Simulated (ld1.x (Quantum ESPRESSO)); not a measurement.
How hard is this neptunium PAW potential?

* Element: Np (Z = 93)
* Generator: ld1.x (Quantum ESPRESSO) 7.5
* Type: PAW
* Functional: revPBE
* Relativity: scalar-relativistic
* Frozen core: [Rn]
* Valence charge: 7
* Reference configuration: 5f4 6d1 7s0 7p0 (charge +2)
* Partial waves: 7s (bound, empty): rcut 2.30, rcutus 2.50 bohr; 7s channel at 2.5 Ry: rcut 2.30, rcutus 2.50 bohr; 7p (bound, empty): rcut 3.15, rcutus 3.50 bohr; 7p channel at 0.35 Ry: rcut 3.15, rcutus 3.50 bohr; 6d (bound): rcut 2.50, rcutus 3.50 bohr; 6d channel at -0.7 Ry: rcut 2.50, rcutus 3.50 bohr; 5f (bound): rcut 1.45, rcutus 1.60 bohr; 5f channel at 1.7 Ry: rcut 1.45, rcutus 1.60 bohr
* Local potential: all-electron potential smoothed inside 2.25 bohr (lloc = -2)
* Core correction: a·sin(br)/r model core, default radius (ld1.x builds one for every PAW set, though the input has nlcc=.false.)
* Augmentation charge: PSQ, inside the norm-conserving radii

The pseudo-atom Hamiltonian at the reference potential is diagonalised in spherical Bessel functions j_l(qr) that vanish at 20 bohr, with q² up to the cutoff. All-electron valence levels (Ry): 7s -1.1050, 7p -0.7502, 6d -1.0446, 5f -1.2822.

Problem. How do the lowest levels (Ry) of each channel move with the cutoff, and are there ghosts?

Solution.

| cutoff (Ry) | s #1 | s #2 | s #3 | p #1 | p #2 | p #3 | d #1 | d #2 | d #3 | f #1 | f #2 | Σ f·Δε (mRy) |
| --- | --- | --- | --- | --- | --- | --- | --- | --- | --- | --- | --- | --- |
| 8 | -2.4726 | -0.9555 | -0.4383 | -1.7257 | -0.7502 | -0.3429 | -1.0442 | -0.4143 | -0.2132 | -0.3801 | -0.2049 | 3609.0 |
| 18 | -4.3286 | -1.1048 | -0.4701 | -1.8040 | -0.7502 | -0.3430 | -1.6092 | -1.0446 | -0.4148 | -0.6632 | -0.2936 | 2476.3 |
| 30 | -4.3429 | -1.1050 | -0.4702 | -1.8042 | -0.7502 | -0.3430 | -1.6552 | -1.0446 | -0.4148 | -1.1439 | -0.3237 | 553.3 |
| 50 | -4.3435 | -1.1050 | -0.4702 | -1.8042 | -0.7502 | -0.3430 | -1.6639 | -1.0446 | -0.4148 | -1.2790 | -0.3300 | 13.0 |
| 70 | -4.3435 | -1.1050 | -0.4702 | -1.8042 | -0.7502 | -0.3430 | -1.6643 | -1.0446 | -0.4148 | -1.2813 | -0.3306 | 4.0 |
| 110 | -4.3435 | -1.1050 | -0.4702 | -1.8042 | -0.7502 | -0.3430 | -1.6645 | -1.0446 | -0.4148 | -1.2821 | -0.3306 | 0.4 |
| 400 | -4.3435 | -1.1050 | -0.4702 | -1.8042 | -0.7502 | -0.3430 | -1.6646 | -1.0446 | -0.4148 | -1.2822 | -0.3306 | 0.0 |

Result: ghost states, extra bound levels that the all-electron valence spectrum of the same l lacks: s at -59.1 eV, p at -24.5 eV, d at -22.6 eV (a true bound ghost makes a file unfit for plane-wave use); 10 mRy is reached at 55 Ry and 1 mRy at 90 Ry.

Test run stopped at test 1 of 7 (negative rho).

Time and hardware: the run behind this took 1.6 s of wall time on one thread (processor not recorded).
